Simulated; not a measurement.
Reactions of `[NH2][Ta]([OH])([OH])=[S]`.

Isolated molecules relaxed with PBE0-D4/def2-TZVP; ΔE leaves out vibrations. CCSD(T)/CBS is the MP2 limit (def2-TZVPP, def2-QZVPP) plus CCSD(T) − MP2 in def2-TZVPP, frozen cores. This one scheme is used for every species. DFT in def2-TZVPP. def2 core potentials past Kr. For Ta outer-core shells are correlated without core-valence functions, which leaves a few kJ/mol of doubt a bond. One conformer a species, not always the lowest.

```json
{"reaction": "`[NH2][Ta]([OH])([OH])=[S]` + NH₃ → `[NH2][Ta]([NH2])([OH])=[S]` + H₂O", "revPBE-D4 (kJ/mol)": "53", "HF/CBS(def2) (kJ/mol)": "60", "MP2/CBS(def2) (kJ/mol)": "48"}
{"reaction": "`[NH2][Ta]([OH])([OH])=[S]` + H₂O → `[OH][Ta]([OH])([OH])=[S]` + NH₃", "revPBE-D4 (kJ/mol)": "-49", "HF/CBS(def2) (kJ/mol)": "-56", "MP2/CBS(def2) (kJ/mol)": "-44"}
{"reaction": "`[NH2][Ta]([OH])([OH])=[S]` + CH₄ → `[CH3][Ta]([OH])([OH])=[S]` + NH₃", "revPBE-D4 (kJ/mol)": "100", "HF/CBS(def2) (kJ/mol)": "106", "MP2/CBS(def2) (kJ/mol)": "100"}
{"reaction": "`[NH2][Ta]([OH])([OH])=[S]` + HCl → `[NH2][Ta]([OH])(=[S])[Cl]` + H₂O", "revPBE-D4 (kJ/mol)": "-29", "HF/CBS(def2) (kJ/mol)": "-23", "MP2/CBS(def2) (kJ/mol)": "-43"}
{"reaction": "`[NH2][Ta]([OH])([OH])=[S]` + H–F → `[OH][Ta]([OH])([F])=[S]` + NH₃", "revPBE-D4 (kJ/mol)": "-86", "HF/CBS(def2) (kJ/mol)": "-93", "MP2/CBS(def2) (kJ/mol)": "-70"}
```

**Question.** Give the CCSD(T)/CBS values in the same order. (Estimate.)

**Answer.** Computed: 49, -46, 98, -32, -75 kJ/mol.

Largest T1 diagnostic: 0.020, for `[OH][Ta]([OH])([F])=[S]`.

Wall times of runs on species here (2 to 10 atoms): revPBE-D4/def2-TZVPP single point (11 runs), 0.15 to 3.9 s each on 2 to 4 threads; PBE0-D4/def2-TZVP vibrational analysis (11 runs), 0.8 s to 2.9 min each on 2 to 4 threads, plus one NVIDIA H100 GPU for 2 of the runs. They ran on various AMD EPYC and Arm Neoverse processors (where recorded). Some hosts and some GPUs were shared, so the times are rough. The program was a development build.
